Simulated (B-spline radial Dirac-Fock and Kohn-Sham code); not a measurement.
## Core-hole lifetimes of Ga⁺

System: Ga⁺, 1s2 2s2 2p6 3s2 3p6 3d9 4s2 4p1 (an excited configuration).

These are calculated numbers from a radial finite-basis atomic code; the model is a relativistic independent-particle model: LDA orbitals of the hole state, radiative multipoles to third order, Auger rates from the Coulomb interaction with a continuum orbital, Dirac-Fock energies.

Partial widths are in eV. Coster-Kronig decay leaves a hole in the same principal shell; its rates are the weakest part of the model, often 1.5 to 2.5 times too large and more for N holes. Holes without an open Auger channel, or with an unreliable SCF state, are not listed.

| hole | radiative | Auger | Coster-Kronig | total | fluorescence yield | lifetime (fs) |
| --- | --- | --- | --- | --- | --- | --- |
| 1s | 0.891 | 0.848 | 0 | 1.74 | 0.512 | 0.378 |
| 2s | 0.00739 | 0.527 | 6.78 | 7.32 | 0.00101 | 0.0900 |
| 2p1/2 | 0.00943 | 0.728 | 0.0119 | 0.750 | 0.0126 | 0.878 |
| 2p3/2 | 0.00928 | 0.756 | 0 | 0.766 | 0.0121 | 0.860 |
| 3s | 5.82e-05 | 0.0182 | 2.38 | 2.40 | 2.43e-05 | 0.275 |
| 3p1/2 | 0.000157 | 0.00413 | 3.04 | 3.05 | 5.17e-05 | 0.216 |
| 3p3/2 | 0.000147 | 0.00402 | 2.80 | 2.80 | 5.24e-05 | 0.235 |
